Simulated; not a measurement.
Results of a calculation; reference values are marked as such.
Task: Numerical settings for the francium ion Fr55+, [Ar] 3d10 4s2 4p2. Level of theory: scalar-relativistic Kohn-Sham, r2SCAN, spin-unpolarised, spherical densities, finite nucleus; meta-GGA in the generalised Kohn-Sham scheme; Fermi nuclear charge, rms radius 5.6951 fm (a radial shooting solver on a logarithmic mesh with Libxc functionals). The defaults (mesh step 0.008 in ln r, mesh end at 40 bohr or more with all orbitals vanishing there, Anderson mixing 0.5 over 9 steps, residual threshold near 1e-9 with the energy settled to 1e-9 hartree or 1e-11 of itself, here a cap of 69 iterations) give E = -21863.514 hartree and 4p at -3363.8 eV in 10 iterations. Run on one thread of a shared host, so times are rough (Arm Neoverse V1): 0.08 s of CPU time, 0.08 s wall, 10 iterations on 2189 mesh points. One setting is changed at a time: mesh step in ln r 0.003; mesh step in ln r 0.02; mesh step in ln r 0.08; mesh end (bohr) 3; mesh end (bohr) 5; residual threshold 1e-05; residual threshold 0.01; mixing 2.5; linear mixing, mixing 0.8; linear mixing, mixing 0.5; mixing history 2; iteration cap 8. Which runs fail to converge, and which converge to a wrong energy?

Result: Not converged within the cap: mesh step in ln r 0.08; iteration cap 8. No run marked as converged misses the energy by more than 1 mhartree.
